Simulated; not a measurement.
Reactions of C$_{2}$H$_{6}$BFSi, SMILES `C=C[SiH2]BF`.

Computed with an electronic-structure code on PBE0-D4/def2-TZVP structures; ΔE is electronic, products minus reactants. CCSD(T)/CBS is the MP2 limit (def2-TZVPP, def2-QZVPP) plus CCSD(T) − MP2 in def2-TZVPP, frozen cores. This one scheme is used for every species, atoms too. For atomizations the MP2-based limit and the directly extrapolated one differ by several kJ/mol either way, and by 10 to 25 for some Ge, Se and Sn compounds, so smaller differences from it don't rank the levels. Functionals use def2-TZVPP. Open shells (•) are unrestricted, without spin–orbit coupling. Spin–orbit coupling would lower the free atoms: a little for B, C, F, Si. Each species was taken in one conformer, which may not be the lowest.

```json
{"reaction": "`C=C[SiH2]BF` + `N[SiH3]` → `N[SiH2]BF` + `C=C[SiH3]`", "PBE0-D4 (eV)": "0.02", "HF/CBS(def2) (eV)": "0.00", "B2PLYP (eV)": "0.01", "ωB97X-V (eV)": "0.02", "CCSD(T)/CBS(def2) (eV)": "0.02"}
{"reaction": "`C=C[SiH2]BF` + `CCCCS` → `FB[SiH2]S` + `C=CCCCC`", "PBE0-D4 (eV)": "-0.81", "HF/CBS(def2) (eV)": "-0.74", "B2PLYP (eV)": "-0.76", "ωB97X-V (eV)": "-0.77", "CCSD(T)/CBS(def2) (eV)": "-0.77"}
{"reaction": "`C=C[SiH2]BF` + `[AlH2][SiH2]Cl` → `F[BH][AlH2]` + `C=C[SiH2][SiH2]Cl`", "PBE0-D4 (eV)": "0.14", "HF/CBS(def2) (eV)": "0.15", "B2PLYP (eV)": "0.14", "ωB97X-V (eV)": "0.13", "CCSD(T)/CBS(def2) (eV)": "0.14"}
{"reaction": "`C=C[SiH2]BF` → B• + 2 C• + F• + 6 H• + Si•", "PBE0-D4 (eV)": "43.33", "HF/CBS(def2) (eV)": "33.09", "B2PLYP (eV)": "42.89", "ωB97X-V (eV)": "43.36", "CCSD(T)/CBS(def2) (eV)": "43.17"}
{"reaction": "`C=C[SiH2]BF` + `[SiH3]S` → `C=C[SiH2]S[SiH3]` + `BF`", "PBE0-D4 (eV)": "-1.00", "HF/CBS(def2) (eV)": "-1.01", "B2PLYP (eV)": "-1.00", "ωB97X-V (eV)": "-0.99", "CCSD(T)/CBS(def2) (eV)": "-1.05"}
{"reaction": "`C=C[SiH2]BF` + H₂ → `FB[SiH3]` + ethylene", "PBE0-D4 (eV)": "-0.23", "HF/CBS(def2) (eV)": "-0.48", "B2PLYP (eV)": "-0.29", "ωB97X-V (eV)": "-0.25", "CCSD(T)/CBS(def2) (eV)": "-0.22"}
{"reaction": "`C=C[SiH2]BF` + CH₃NH₂ → `NC[SiH2]BF` + ethylene", "PBE0-D4 (eV)": "0.14", "HF/CBS(def2) (eV)": "0.17", "B2PLYP (eV)": "0.15", "ωB97X-V (eV)": "0.13", "CCSD(T)/CBS(def2) (eV)": "0.14"}
{"reaction": "`C=C[SiH2]BF` → `C[C@H]1B[Si@@H]1F`", "PBE0-D4 (eV)": "0.38", "HF/CBS(def2) (eV)": "1.18", "B2PLYP (eV)": "0.54", "ωB97X-V (eV)": "0.61", "CCSD(T)/CBS(def2) (eV)": "0.51"}
{"reaction": "`C=C[SiH2]BF` + `Cl[SiH2]S[SiH](Cl)Cl` → `C=C[SiH2]S[SiH](Cl)Cl` + `FB[SiH2]Cl`", "PBE0-D4 (eV)": "-0.09", "HF/CBS(def2) (eV)": "-0.09", "B2PLYP (eV)": "-0.07", "ωB97X-V (eV)": "-0.10", "CCSD(T)/CBS(def2) (eV)": "-0.09"}
{"reaction": "`C=C[SiH2]BF` + `O[SiH](F)F` → `C=C[SiH2]O[SiH](F)F` + `BF`", "PBE0-D4 (eV)": "-1.32", "HF/CBS(def2) (eV)": "-1.74", "B2PLYP (eV)": "-1.49", "ωB97X-V (eV)": "-1.44", "CCSD(T)/CBS(def2) (eV)": "-1.47"}
```

Largest T1 diagnostic: 0.014, for `FB[SiH3]`.

Wall-clock times of runs on species here (2 to 18 atoms): PBE0-D4/def2-TZVPP single point (24 runs), 0.05 to 11 s each on 2 to 4 threads, plus one NVIDIA H100 GPU for 4 of the runs; wB97X-V/def2-TZVPP single point (24 runs), 0.15 to 13 s each on 2 to 4 threads, plus one NVIDIA H100 GPU for 4 of the runs; CCSD(T)/def2-QZVPP single point (4 runs), 0.15 to 49 s each on 2 to 4 threads, plus one NVIDIA H100 GPU for one of the runs; CCSD(T)/def2-TZVPP single point (24 runs), 0.1 s to 18 min each on 2 to 4 threads, plus one NVIDIA H100 GPU for 4 of the runs; PBE0-D4/def2-TZVP relaxation (24 runs), 0.15 s to 2.1 min each on 2 to 4 threads, plus one NVIDIA H100 GPU for 4 of the runs; PBE0-D4/def2-TZVP vibrational analysis (17 runs), 0.15 s to 4.7 min each on 2 to 4 threads. They ran on various AMD EPYC and Arm Neoverse processors (where recorded). Some hosts and some GPUs were shared, so the times are rough. The program was a development build.
